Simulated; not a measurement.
Someone meant to run SVWN5/def2-SVP on ClCs (SMILES [Cl][Cs]), singlet, at a GFN2-xTB geometry (such geometries of metal compounds can be far from the true shape) (core potentials on Cs).

The program was given this input:
Input:
```yaml
crystal:
  periodic: [true, true, true]
  atoms:
    - {symbol: Cs, position_ang: [-0.00000000, -0.00000000, -0.68024263]}
    - {symbol: Cl, position_ang: [0.00000000, 0.00000000, 2.20078499]}
basis:
  gaussian:
    orbitals: def2-SVP
hamiltonian:
  xc: {name: SVWN5}
```

It wrote (shortened):

```
Error: YAML parse error: error: line 2 column 3: crystal: missing field `lattice` (a structure is typed as `lattice` and `atoms`, a molecule's as `atoms` in Å alone, or read from a run's directory, `checkpoint`)
 --> <input>:2:3
  |
1 | crystal:
2 |   periodic: [true, true, true]
  |   ^ crystal: missing field `lattice` (a structure is typed as `lattice` and `atoms`, a molecule's as `atoms` in Å alone, or read from a run's directory, `checkpoint`)
3 |   atoms:
4 |     - {symbol: Cs, position_ang: [-0.00000000, -0.00000000, -0.6802…
  |
```

Why isn't this the intended calculation, and what should change?

periodic was left true beside a Gaussian basis. The program stops before any SCF cycle: `Error: YAML parse error: error: line 2 column 3: crystal: missing field 'lattice' (a structure is typed as 'lattice' and 'atoms', a molecule's as 'atoms' in Å alone, or read from a run's directory, 'checkpoint')`. Mend: periodic: [false, false, false].
```diff
 crystal:
-  periodic: [true, true, true]
+  periodic: [false, false, false]
   atoms:
```
The mended run converges to -478.72982 Eh.
